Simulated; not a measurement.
All-electron atom: Ga29+ in [He].

All-electron calculation, Dirac Kohn-Sham, LDA (Slater exchange, Perdew-Wang correlation), spin-unpolarised, spherical densities, finite nucleus; Fermi nuclear charge, rms radius 3.9973 fm. Program: a radial shooting solver on a logarithmic mesh with Libxc functionals.

Energy parts (hartree):
part                       energy
total                  -951.48658
kinetic                 976.31764
electron-nucleus      -1949.77258
Hartree                  38.96827
exchange-correlation    -16.99991

Orbitals (lengths in bohr, moments of r in powers of bohr; r(90%) holds 90 % of the orbital's charge):
orbital  occ.  eigenvalue (hartree)       <r^4>  r(90%)
1s1/2       2             -459.0574  0.00002483  0.0861

The highest occupied level is 1s1/2 at -12491.6 eV. For comparison, the ionisation energy in NIST's Atomic Spectra Database is 12696.6 eV (theoretical). In exact Kohn-Sham theory the highest level is minus the ionisation energy, but local and semilocal functionals leave it too shallow, through self-interaction and a potential that decays too fast; potentials with the right tail come closer. The density falls to 0.001 e/bohr^3 at r = 0.27 bohr. Summed over all electrons, <r^2> = 0.006247 bohr^2, which gives a Langevin (diamagnetic) susceptibility term of -0.00495 x 10^-6 cm^3/mol.

Time and hardware: the calculation behind this took 0.01 s of wall time on one thread (processor not recorded).
